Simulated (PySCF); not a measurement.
Results of a calculation; reference values are marked as such.
# Ge2H3Cl2O

The system: Ge2H3Cl2O, a small molecule (built as: Ge site whose three back bonds go to OGeH3, Cl, Cl); neutral, doublet. The structure, one conformer, was relaxed in the gas phase by PBE0-D3(BJ)/def2-SVP. No frequency run checks that it is a minimum.

SMILES: [Cl][Ge]([Cl])[O][GeH3]

```csv
atom,x (Å),y (Å),z (Å)
Ge1,1.770,-0.530,-0.365
O2,0.227,-0.798,0.417
Ge3,-1.393,-0.069,0.112
Cl4,1.598,1.315,-1.527
Cl5,3.255,-0.242,1.190
H6,-1.346,1.402,0.550
H7,-2.345,-0.901,0.979
H8,-1.720,-0.205,-1.384
```

EPR values by unrestricted B3LYP, IGLO-III on Cl O, def2-TZVP-core on Ge, pcH-1 on H (-core: s and p functions uncontracted, three tight s functions added).

Q: Predict g and the largest hyperfine couplings. Where does the spin sit?

A: g = 2.0023, 2.0046, 2.0092. The spin sits on Ge1 (59 %, bonded to 2 Cl + 1 O) by Mulliken populations.
| atom | isotope | isotropic (MHz) | dipolar, principal values (MHz) |
| --- | --- | --- | --- |
| Ge1 | 73Ge | -522.0 | -37.9, 18.6, 19.3 |
| Cl5 | 35Cl | 34.1 | -34.1, -33.1, 67.3 |
| O2 | 17O | -57.8 | -37.8, 18.5, 19.3 |
| Cl4 | 35Cl | 29.9 | -30.2, -29.3, 59.5 |
| H6 | 1H | 6.0 | -1.1, -0.6, 1.7 |
| H7 | 1H | 5.8 | -1.1, -0.7, 1.8 |

Q: How do the isotropic couplings move with BHandHLYP?

A: Ge1 -522.0 to -549.1 MHz, Cl5 34.1 to 35.6 MHz, O2 -57.8 to -61.2 MHz, Cl4 29.9 to 32.9 MHz.

Hyperfine couplings lack scalar relativity, which matters from Cu on.

Of two timed runs behind this (inputs of 8 atoms), the shorter took 6.4 min of wall time and the longer 6.6 min, on one thread of Arm Neoverse V2. The hosts were shared with other jobs.
